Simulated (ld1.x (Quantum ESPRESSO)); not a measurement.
Plane-wave convergence, TM potential for Br

ld1.x (Quantum ESPRESSO) 7.5 input, shortened:

```
&input
   title='Br', zed=35., rel=1, dft='PBE', iswitch=3,
   config='[Ar] 3d10 4s2 4p5'
 /
 &inputp
   pseudotype=2, tm=.true., lloc=1,
   nlcc=.true.
 /
2
4S  1  0   2.00   0.00  1.45  1.45  0.0
4P  2  1   5.00   0.00  1.25  1.25  0.0
 &test
   configts(1)='4s2 4p5'
 /
```

The pseudo-atom Hamiltonian at the reference potential is diagonalised in spherical Bessel functions j_l(qr) that vanish at 20 bohr, with q² up to the cutoff. All-electron valence levels (Ry): 4s -1.4798, 4p -0.5777.

Problem. How do the lowest levels (Ry) of each channel move with the cutoff, and are there ghosts?

Solution.

| cutoff (Ry) | s #1 | s #2 | s #3 | p #1 | p #2 | d #1 | d #2 | f #1 | Σ f·Δε (mRy) |
| --- | --- | --- | --- | --- | --- | --- | --- | --- | --- |
| 8 | -35.5667 | -1.1041 | -0.0121 | -0.5344 | 0.0322 | 0.0705 | 0.1518 | 0.1178 | 967.6 |
| 12 | -72.0184 | -1.3664 | -0.0257 | -0.5362 | 0.0322 | 0.0705 | 0.1514 | 0.1178 | 434.3 |
| 18 | -132.8774 | -1.4624 | -0.0324 | -0.5413 | 0.0321 | 0.0705 | 0.1514 | 0.1178 | 216.7 |
| 30 | -204.6361 | -1.4705 | -0.0333 | -0.5437 | 0.0320 | 0.0704 | 0.1513 | 0.1178 | 188.4 |
| 40 | -224.9343 | -1.4748 | -0.0334 | -0.5505 | 0.0318 | 0.0704 | 0.1512 | 0.1178 | 145.9 |
| 50 | -225.8778 | -1.4785 | -0.0336 | -0.5633 | 0.0314 | 0.0704 | 0.1512 | 0.1178 | 74.6 |
| 60 | -229.1255 | -1.4794 | -0.0337 | -0.5717 | 0.0312 | 0.0704 | 0.1512 | 0.1178 | 30.4 |
| 80 | -243.4084 | -1.4796 | -0.0337 | -0.5767 | 0.0311 | 0.0704 | 0.1512 | 0.1178 | 5.5 |
| 110 | -251.2926 | -1.4798 | -0.0337 | -0.5771 | 0.0310 | 0.0704 | 0.1511 | 0.1178 | 2.7 |
| 140 | -252.8706 | -1.4798 | -0.0337 | -0.5775 | 0.0310 | 0.0704 | 0.1511 | 0.1178 | 0.9 |
| 180 | -254.5632 | -1.4799 | -0.0337 | -0.5775 | 0.0310 | 0.0704 | 0.1511 | 0.1178 | 0.5 |
| 400 | -255.5654 | -1.4799 | -0.0337 | -0.5776 | 0.0310 | 0.0704 | 0.1511 | 0.1178 | 0.0 |

Result: ghost state, extra bound levels that the all-electron valence spectrum of the same l lacks: s at -3477.1 eV (a true bound ghost makes a file unfit for plane-wave use); 10 mRy is reached at 80 Ry and 1 mRy at 140 Ry.

Timing: the run behind this took 1.5 s on one thread (processor not recorded).
